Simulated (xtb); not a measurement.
Input for xtb:
```
$ xtb mol.xyz --gfn 2 --uhf 2 --etemp 5000 --json

# file mol.xyz
22

C      1.68640000    -1.00640000     1.03190000
N      1.10130000    -0.02330000     0.15280000
C      1.98740000     0.30410000    -0.93770000
Si    -0.61860000     0.15070000     0.00570000
C     -1.48060000    -1.21120000    -1.03210000
C     -1.34850000     0.12260000     1.76380000
C     -0.95480000     1.83660000    -0.81230000
H      1.03260000    -1.17920000     1.88110000
H      1.85910000    -1.96190000     0.52120000
H      2.64930000    -0.64160000     1.40030000
H      2.18070000    -0.56190000    -1.58300000
H      1.55550000     1.09710000    -1.54010000
H      2.94580000     0.64940000    -0.54000000
H     -1.32040000    -2.19700000    -0.60320000
H     -2.55370000    -1.05490000    -1.09220000
H     -1.09930000    -1.23460000    -2.04980000
H     -0.80210000     0.77660000     2.43580000
H     -1.33980000    -0.87590000     2.19070000
H     -2.38110000     0.45520000     1.74940000
H     -2.00370000     2.09850000    -0.72040000
H     -0.71890000     1.82740000    -1.87220000
H     -0.37640000     2.62980000    -0.34950000
```

### Question
What does this run give for the dipole moment, partial charges in atom order, total energy (a free energy at this electronic temperature)?

### Answer

| Item | Result |
|---|---|
| dipole moment | 2.21 D |
| partial charges in atom order | C1 -0.05, N2 -0.18, C3 -0.05, Si4 0.32, C5 -0.17, C6 -0.17, C7 -0.17, H8 0.05, H9 0.04, H10 0.04, H11 0.04, H12 0.05, H13 0.04, H14 0.03, H15 0.03, H16 0.02, H17 0.02, H18 0.02, H19 0.02, H20 0.02, H21 0.02, H22 0.02 |
| total energy (a free energy at this electronic temperature) | -22.7997 Eh |
